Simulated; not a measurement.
Values are calculated unless marked as measured or tabulated.
Dispersion coefficients C6 (hartree bohr^6) between ground-configuration atoms and ions, from the Casimir-Polder integral (3/pi) of alpha_A(iw) alpha_B(iw). Level of theory: scalar-relativistic Kohn-Sham, LDA (Slater exchange, VWN5 correlation), spin-unpolarised, spherical densities, finite nucleus; Fermi nuclear charge, rms radius of each element as measured or else 0.836 A^(1/3) + 0.57 fm (a radial shooting solver on a logarithmic mesh with Libxc functionals). Response by self-consistent Sternheimer equations with the Hartree and adiabatic LDA kernel, the relativistic mass of each level held fixed and spin-orbit coupling left out. For heavy and open-shell atoms this level of theory can miss by tens of per cent.

| C6 | Ho | Er+ | Tm2+ | Yb3+ | Lu4+ | Hf5+ | Ta6+ | W7+ | Re8+ |
|---|---|---|---|---|---|---|---|---|---|
| Ho | 1994 |  |  |  |  |  |  |  |  |
| Er+ | 932.3 | 448.0 |  |  |  |  |  |  |  |
| Tm2+ | 201.9 | 108.8 | 39.11 |  |  |  |  |  |  |
| Yb3+ | 136.1 | 75.89 | 29.96 | 23.37 |  |  |  |  |  |
| Lu4+ | 103.0 | 58.43 | 24.17 | 19.04 | 15.62 |  |  |  |  |
| Hf5+ | 82.10 | 47.05 | 20.05 | 15.90 | 13.11 | 11.04 |  |  |  |
| Ta6+ | 67.37 | 38.91 | 16.95 | 13.52 | 11.18 | 9.448 | 8.105 |  |  |
| W7+ | 56.42 | 32.79 | 14.54 | 11.64 | 9.658 | 8.183 | 7.036 | 6.120 |  |
| Re8+ | 47.49 | 27.71 | 12.42 | 9.974 | 8.296 | 7.043 | 6.066 | 5.284 | 4.569 |

Static polarisabilities (bohr^3): Ho ([Xe] 4f11 6s2) 139.8, Er+ ([Xe] 4f12 6s1) 57.35, Tm2+ ([Xe] 4f13) 8.023, Yb3+ ([Xe] 4f13) 4.671, Lu4+ ([Xe] 4f13) 3.375, Hf5+ ([Xe] 4f13) 2.622, Ta6+ ([Xe] 4f13) 2.115, W7+ ([Xe] 4f13) 1.748, Re8+ ([Kr] 4d10 4f14 5s2 5p5) 1.459. The combination rule 2 Ca Cb / ((alpha_b/alpha_a) Ca + (alpha_a/alpha_b) Cb) gives 9.603 for Lu4+-W7+, against 9.658 from the integral.

Timing: 9 timed runs behind this needed 0.8 to 0.96 s of wall time each (median 0.81 s), on one thread (processor not recorded).
